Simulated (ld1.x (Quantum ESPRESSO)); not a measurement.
Pseudopotential generation for hydrogen (H): RRKJ, PBE, scalar-relativistic.

ld1.x (Quantum ESPRESSO) 7.5 was run on this input:

```
&input
   title='H', zed=1., rel=1, dft='PBE', iswitch=3,
   config='1s0.5 2p-2',
   nld=2, rlderiv=1.40, eminld=-3.0, emaxld=5.0, deld=0.02
 /
 &inputp
   pseudotype=2, tm=.false., rho0=0.005, lloc=0,
   nlcc=.false.,
   file_pseudopw='H.UPF', file_wfcaegen='ae.wfc', file_wfcncgen='nc.wfc', file_beta='beta', file_chi='chi'
 /
2
2P  2  1  -2.00  -0.05  1.30  1.30  0.0
1S  1  0   0.50   0.00  1.30  1.30  0.0
 &test
   configts(1)='1s0.5'
 /
```

Command:

```bash
ld1.x < H.in > H.out
```

The program printed (shortened: banner, matrices, multipoles, cross overlaps and the repeated all-electron block are left out):

```
Program LD1 v.7.5
     --------------------------- All-electron run ----------------------------

     H
     scalar relativistic calculation

     atomic number is  1.00
     dft =PBE   lsd =0 sic =0 latt =0  beta=0.20 tr2=1.0E-14
     Exchange-correlation= PBE
                           (   1   4   3   4   0   0   0)
     mesh = 929 r(mesh) =  99.48432 a.u. xmin = -7.00 dx = 0.01250
     1 Ry =  13.60569312 eV, c = 137.03599908

     n l     nl                  e(Ry)          e(Ha)          e(eV)
     1 0     1S 1( 0.50)        -0.9320        -0.4660       -12.6809

     final scf error:  2.8E-15 reached in  14 iterations

     Etot =      -0.567897 Ry,      -0.283948 Ha,      -7.726632 eV

     Ekin =       0.559180 Ry,       0.279590 Ha,       7.608032 eV
     Encl =      -1.057504 Ry,      -0.528752 Ha,     -14.388075 eV
     Eh   =       0.165153 Ry,       0.082576 Ha,       2.247016 eV
     Exc  =      -0.234726 Ry,      -0.117363 Ha,      -3.193605 eV

     normalization and overlap integrals

     s(1S/1S) =  1.000000  <r> =   1.4210  <r2> =    2.7009  r(max) =   0.9394

     ------------------------ End of All-electron run ------------------------

     --------------------- Generating NC pseudopotential ---------------------

      Generating local pot.: lloc=0, matching radius rcloc =   1.3000

      Wfc   2P  rcut= 1.284  Estimated cut-off energy=      102.06 Ry
      This function has    0 nodes for 0 < r <    1.284

     ------------------- End of pseudopotential generation -------------------

     Computing logarithmic derivative in   1.39274
     Computing logarithmic derivative in   1.39274
     Computing the partial wave expansion
       no projector for channel:   0
     R is outside the sphere for l=    1 j= 0.00

     ---------------------- Testing the pseudopotential ----------------------

     H
     scalar relativistic calculation

     atomic number is  1.00   valence charge is  1.00
     dft =PBE   lsd =0 sic =0 latt =0  beta=0.20 tr2=1.0E-14
     mesh = 929 r(mesh) =  99.48432 xmin = -7.00 dx = 0.01250

     n l     nl             e AE (Ry)        e PS (Ry)    De AE-PS (Ry)
     1 0     1S   1( 0.50)       -0.93203       -0.93203        0.00000

     eps = 2.6E-16  iter = 12

     Etot =      -0.567897 Ry,      -0.283948 Ha,      -7.726632 eV
     Etotps =    -0.567423 Ry,      -0.283712 Ha,      -7.720185 eV

     Ekin =       0.539584 Ry,       0.269792 Ha,       7.341412 eV
     Encl =      -1.038122 Ry,      -0.519061 Ha,     -14.124364 eV
     Ehrt =       0.164602 Ry,       0.082301 Ha,       2.239519 eV
     Ecxc =      -0.233487 Ry,      -0.116743 Ha,      -3.176752 eV

     ---------------------- End of pseudopotential test ----------------------
```

Generation and configuration tests took about 0.26 s on one core of a shared server CPU.

Transferability test of the new file with ld1.x, input:

```
&input
   title='H', zed=1., rel=1, dft='PBE', iswitch=2,
   config='1s0.5 2p-2'
 /
 &test
   file_pseudo='H.UPF', nconf=2,
   configts(1)='1s0.5',
   configts(2)='1s1'
 /
```

```bash
ld1.x < H.test.in > H.test.out
```

Pseudopotential blocks of its output, shortened (energy terms left out):

```
     ---------------------- Testing the pseudopotential ----------------------

     n l     nl             e AE (Ry)        e PS (Ry)    De AE-PS (Ry)
     1 0     1S   1( 0.50)       -0.93203       -0.93203        0.00000

     eps = 7.4E-15  iter = 14

     Etot =      -0.567897 Ry,      -0.283948 Ha,      -7.726632 eV
     Etotps =    -0.567423 Ry,      -0.283712 Ha,      -7.720184 eV

     ---------------------- End of pseudopotential test ----------------------

          ---------------------- Testing the pseudopotential ----------------------

     n l     nl             e AE (Ry)        e PS (Ry)    De AE-PS (Ry)
     1 0     1S   1( 1.00)       -0.47721       -0.47738        0.00017

     eps = 4.0E-15  iter = 16

     Etot =      -0.917879 Ry,      -0.458940 Ha,     -12.488386 eV
     Etotps =    -0.917500 Ry,      -0.458750 Ha,     -12.483227 eV
     dEtot_ae =      -0.349982 Ry
     dEtot_ps =      -0.350077 Ry,   Delta E=       0.000095 Ry

     ---------------------- End of pseudopotential test ----------------------
```
